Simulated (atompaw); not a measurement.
**Varying the PAW (atompaw) potential for Es (Z = 99)**

Base potential:

einsteinium (Es), PAW, made with atompaw 4.2.0.5 (PBE, scalar-relativistic). Core [Xe] 4f14 5d10 6s2, reference 5f10 6p6 6d0 7s0 7p0 (charge +3). Waves: 7s (bound, empty): rc 3.00 bohr; 7s channel at 0.25 Ry: rc 2.25 bohr; 6p (bound): rc 2.65 bohr; 7p (bound, empty): rc 2.70 bohr; 6d (bound, empty): rc 3.00 bohr; 6d channel at -0.6 Ry: rc 3.00 bohr; 5f (bound): rc 0.85 bohr; 5f channel at -1.45 Ry: rc 0.85 bohr. Local part: vpsmatchnc scheme with l = 4 at -0.5 Ry, radius 2.75 bohr. Core correction: smooth core density matched at 1.60 bohr. Augmentation charge: besselshape compensation charge, radius 2.95 bohr; PAW radius 3.00 bohr; waves and projectors: custom polynom vanderbiltortho.

Cutoffs, loose and tight: the cutoffs (Ry, on a coarse ladder) from which the occupation-weighted sum of valence levels, in a spherical-Bessel basis at the reference potential, stays within 10 and 1 mRy of its value at 400 Ry. They see the waves, projectors and local potential, not the compensation charge or the core. A dash means not determined.

A true bound ghost makes a file unfit for plane-wave use even where its test errors are small: the radial tests pick states by their node count and pass the ghost by.

Cutoffs are not given where the Bessel-basis levels miss the radial ones by over 6 mRy, ghosts where they miss by over 20 mRy; a channel whose overlap is not positive is not tested.

| change | outcome | cutoff, loose | cutoff, tight | bound ghosts |
| --- | --- | --- | --- | --- |
| base | generated | 230 Ry | 300 Ry | s |
| core correction smooth core density matched at 2.62 bohr | generated | 230 Ry | 300 Ry | s |
| functional PBEsol | generated | 230 Ry | 300 Ry | s |
| augmentation besselshape compensation charge, radius 2.95 bohr; PAW radius 3.00 bohr; waves and projectors: custom rrkj vanderbiltortho | failed: atompaw: The overlap operator has at least one negative eigenvalue! | – | – | – |
| augmentation besselshape compensation charge, radius 1.90 bohr; PAW radius 3.00 bohr; waves and projectors: custom polynom vanderbiltortho | generated | 230 Ry | 300 Ry | s |
| local potential vpsmatchnc scheme with l = 4 at -0.5 Ry, radius 1.24 bohr | failed: atompaw: The overlap operator has at least one negative eigenvalue! | – | – | – |
| wave 5f channel at -1.45 Ry: rc 0.85 bohr becomes 5f channel at -1.45 Ry: rc 2.02 bohr | generated | 230 Ry | 300 Ry | s |

(1) What comes out with this change to the base: all radii scaled by about 1.23 (s 3.68, p 3.24, d 3.68, f 1.04 bohr); local potential vpsmatchnc scheme with l = 4 at -0.5 Ry, radius 3.38 bohr; augmentation besselshape compensation charge, radius 3.62 bohr; PAW radius 3.68 bohr; waves and projectors: custom polynom vanderbiltortho; core correction smooth core density matched at 1.96 bohr?

(2) What comes out with this change to the base: augmentation besselshape compensation charge, radius 2.95 bohr; PAW radius 3.00 bohr; waves and projectors: custom polynom2 7 10 vanderbiltortho?

(3) What comes out with this change to the base: local potential ultrasoft scheme with l = 4 at -0.5 Ry, radius 2.75 bohr?

## Answers

(1) outcome: generated; cutoff, loose: 180 Ry; cutoff, tight: 300 Ry; bound ghosts: s.

(2) outcome: generated, no UPF (negative core plus compensation charge); bound ghosts: not determined.

(3) outcome: generated; cutoff, loose: 230 Ry; cutoff, tight: 300 Ry; bound ghosts: f, s.

Run times: 10 timed runs behind this (2 unconverged or failed) lasted 13 to 21 s of wall time each (median 14 s), on one thread (processor not recorded).
